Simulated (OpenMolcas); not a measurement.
A calculation on At3+.

```json
{"Program": "OpenMolcas", "Method": "SS-CASPT2, IPEA 0.25 Eh, imaginary shift 0.1 Eh (closed shells correlated: 5d)", "Basis": "ANO-RCC-VQZP [9s8p6d4f3g]", "Scalar Hamiltonian": "DKH2, point nucleus", "Active space": "4 electrons in 4 orbitals (6s 6p)", "State averaging": "2S+1 = 3 even, 6 roots; 2S+1 = 1 even, 12 roots; 2S+1 = 5 odd, 1 root; 2S+1 = 3 odd, 9 roots; 2S+1 = 1 odd, 8 roots", "Spin-orbit coupling": "RASSI with atomic mean-field integrals over the reference wave functions, term energies averaged over their components"}
```

(1) Which level of the active space comes out lowest?

(2) How high does 6s2 6p2 3P1 lie?

(3) How high does 6s 6p3 3D* 1 [66 %] lie?

(4) How high does 6s 6p3 3P* 0 lie?

(5) The level at 6.573 eV has J = 2. What is it made of, and what is its g factor?

## Answers

(1) 6s2 6p2 3P0, with 81 % of that term.

(2) 2.731 eV above the lowest level.

(3) 15.679 eV above the lowest level.

(4) 19.147 eV above the lowest level.

(5) 52 % 6s2 6p2 3P2, 48 % 6s2 6p2 1D; g = 1.262, against 1.501 from Landé's formula for the pure leading term.

Term energies are means over components that CASPT2 splits; among the terms shown or strongly mixed into the levels shown the widest spread is 440 cm-1 (6s 6p3 3D*). Over all roots computed the reference weight is 0.81 to 0.94; the roots of lowest weight are the least certain, and an intruder state may touch them. Terms of s pⁿ other than that of highest spin mix with s² pⁿ⁻² d, which this space lacks; all of them can be thousands of cm-1 off, and some have no real level of that name. Spin-orbit splittings of 6p shells tend to come out small when the coupling is added on scalar orbitals. Only configurations of the active space appear.

A share in square brackets marks a mixed level and gives the weight of the term that names it. * marks odd parity.

The OpenMolcas run behind this took 19 s of wall time on one thread (processor not recorded).
